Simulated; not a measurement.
Results at the PBE0-D4/def2-TZVP geometry: HOMO–LUMO gap (PBE/def2-TZVPP) 2.59 eV; LUMO energy (PBE/def2-TZVPP) -2.40 eV; HOMO energy (B3LYP/def2-TZVPP) -5.69 eV.

(1) Which molecule gave them?
A. `C=NC(F)O[SiH3]`
B. `FC[SiH2]O[SiH3]`
C. `[SiH3][Ga]1[CH2][SiH2]1`
D. `C[Si]1([SiH2]F)[AlH][GaH]1`

Results:

(1) C. The others give `FC[SiH2]O[SiH3]`: 5.90, -1.02, -8.18; `C=NC(F)O[SiH3]`: 4.41, -2.35, -8.04; `C[Si]1([SiH2]F)[AlH][GaH]1`: 2.42, -2.77, -5.86.

B3LYP here is the variant with VWN-RPA as its local correlation; programs differ in this.

Wall time of a run on species here: PBE0-D4/def2-TZVP vibrational analysis, 1.7 min. It ran on one NVIDIA H100 GPU, with 2 threads of AMD EPYC 7R13. Shared host and GPU; development build.
